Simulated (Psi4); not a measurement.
Calculation: Psi4 with SAPT0/jun-cc-pVDZ, frozen core.

Psi4 input:

```
molecule {
0 1
C -1.41707498 -1.35411041 -0.16078708
Al -0.00018527 -0.00009475 0.00054012
C 1.88864162 -0.53517443 -0.11318908
C -0.47172441 1.88919350 0.27464567
H -1.03817132 -2.38149731 -0.28717711
H -2.07466723 -1.13351049 -1.02190298
H -2.07479155 -1.34654268 0.72770462
H 2.59537628 0.30624106 -0.02592702
H 2.09693376 -1.04920775 -1.06952146
H 2.13905515 -1.26440622 0.67928662
H -0.02204020 2.27625077 1.20754681
H -0.06417902 2.51882264 -0.53766143
H -1.55717282 2.07403608 0.32644231
--
0 1
F -0.15976834 -0.52353621 2.13674887
F 0.55345671 -0.02725486 3.23000357
units angstrom
symmetry c1
no_reorient
no_com
}
set basis jun-cc-pvdz
set scf_type df
set freeze_core true
energy('sapt0')
```

Part of the output:

```
    SAPT Results
  --------------------------------------------------------------------------------------------------------
    Electrostatics                -12.52834135 [mEh]      -7.86165289 [kcal/mol]     -32.89315569 [kJ/mol]
      Elst10,r                    -12.52834135 [mEh]      -7.86165289 [kcal/mol]     -32.89315569 [kJ/mol]

    Exchange                       32.88547776 [mEh]      20.63594884 [kcal/mol]      86.34080995 [kJ/mol]
      Exch10                       32.88547776 [mEh]      20.63594884 [kcal/mol]      86.34080995 [kJ/mol]
      Exch10(S^2)                  32.58508995 [mEh]      20.44745265 [kcal/mol]      85.55214188 [kJ/mol]

    Induction                      -9.15631983 [mEh]      -5.74567744 [kcal/mol]     -24.03991440 [kJ/mol]
      Ind20,r                     -26.39562429 [mEh]     -16.56350431 [kcal/mol]     -69.30170203 [kJ/mol]
      Exch-Ind20,r                 21.64015816 [mEh]      13.57940426 [kcal/mol]      56.81622743 [kJ/mol]
      delta HF,r (2)               -4.40085370 [mEh]      -2.76157739 [kcal/mol]     -11.55443980 [kJ/mol]

    Dispersion                     -6.36581252 [mEh]      -3.99460767 [kcal/mol]     -16.71343848 [kJ/mol]
      Disp20                       -7.96000136 [mEh]      -4.99497627 [kcal/mol]     -20.89898070 [kJ/mol]
      Exch-Disp20                   1.59418884 [mEh]       1.00036860 [kcal/mol]       4.18554222 [kJ/mol]
      Disp20 (SS)                  -3.98000068 [mEh]      -2.49748813 [kcal/mol]     -10.44949035 [kJ/mol]
      Disp20 (OS)                  -3.98000068 [mEh]      -2.49748813 [kcal/mol]     -10.44949035 [kJ/mol]
      Exch-Disp20 (SS)              0.79760489 [mEh]       0.50050463 [kcal/mol]       2.09411136 [kJ/mol]
      Exch-Disp20 (OS)              0.79658395 [mEh]       0.49986397 [kcal/mol]       2.09143086 [kJ/mol]

  Total HF                         11.20081658 [mEh]       7.02861852 [kcal/mol]      29.40773987 [kJ/mol]
  Total SAPT0                       4.83500405 [mEh]       3.03401085 [kcal/mol]      12.69430139 [kJ/mol]
```
